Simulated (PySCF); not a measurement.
Start geometry of trans-Hf(NCMe)2F4 (`CC#[N]->[Hf]([F])([F])([F])([F])<-[N]#CC`) from GFN2-xTB (Å):
```
atom  x, y, z in Å
Hf1    0.0745   -0.0713    0.0156
N2     0.0001   -0.0158    2.2716
C3    -0.0594   -0.0114    3.3977
C4     0.0847   -0.0031    4.8373
H5     0.4854    0.8593    5.1876
H6     0.4839   -0.8863    5.2059
H7    -1.0182   -0.0181    5.1989
N8     0.0509    0.0261   -2.2916
C9    -0.0033    0.0212   -3.3642
C10   -0.0108   -0.0052   -4.8167
H11   -0.6564   -0.8226   -5.1789
H12    1.0324   -0.1307   -5.1919
H13   -0.4814    0.9814   -5.2394
F14    1.8439    0.0143    0.0528
F15   -1.8813   -0.0255    0.0469
F16    0.0085    1.9290   -0.0172
F17    0.0180   -1.8420   -0.0542
```

Q: What comes out of this run: PySCF 2.14.0, PBE0-D3(BJ)/def2-SVP geometry optimisation, gas phase, def2 core potentials past Kr?

A: 
```
atom  x, y, z in Å
Hf1    0.0296    0.0061    0.0033
N2    -0.0031   -0.0058    2.3670
C3     0.0040   -0.0117    3.5179
C4     0.0171   -0.0183    4.9638
H5     0.5422    0.8749    5.3314
H6     0.5426   -0.9146    5.3232
H7    -1.0124   -0.0207    5.3485
N8    -0.0125    0.0059   -2.3602
C9    -0.0345    0.0070   -3.5109
C10   -0.0604    0.0112   -4.9566
H11   -0.6808   -0.8203   -5.3199
H12    0.9620   -0.1094   -5.3423
H13   -0.4738    0.9628   -5.3195
F14    1.9121    0.0187    0.5195
F15   -1.8682    0.0017    0.4559
F16    0.0447    1.8964   -0.4814
F17    0.0629   -1.8843   -0.4795
```

The energy falls by 54.4 kcal/mol over 19 energy and gradient evaluations, the largest force component goes from 0.2591 to 2.9e-04 Eh/bohr, and the atoms move by 0.244 Å rms after alignment. The bond that changes most is Hf1–F14 (ends: hafnium bonded to 4 F and 2 N; fluorine bonded to Hf), which lengthens by 0.180 Å. Bonds longer at the end by more than 0.005 Å: 8 of 16; shorter: 6. Among the angles that change most is F14–Hf1–F15, from 175.4° to 151.3°. Rotational constants go from 1840, 395.2, 394.2 to 1817, 368.3, 368.3 MHz. The orientation of the end geometry is arbitrary; only internal coordinates are fixed.

The run used 202 basis functions and 140 SCF cycles in all. The run took 10 min on Arm Neoverse V2, one thread, shared host with 96 logical CPUs at a one-minute load of 82, and the process peaked at 1.0 GiB of memory.

Not checked by PBE0-D3(BJ)/def2-SVP frequencies.
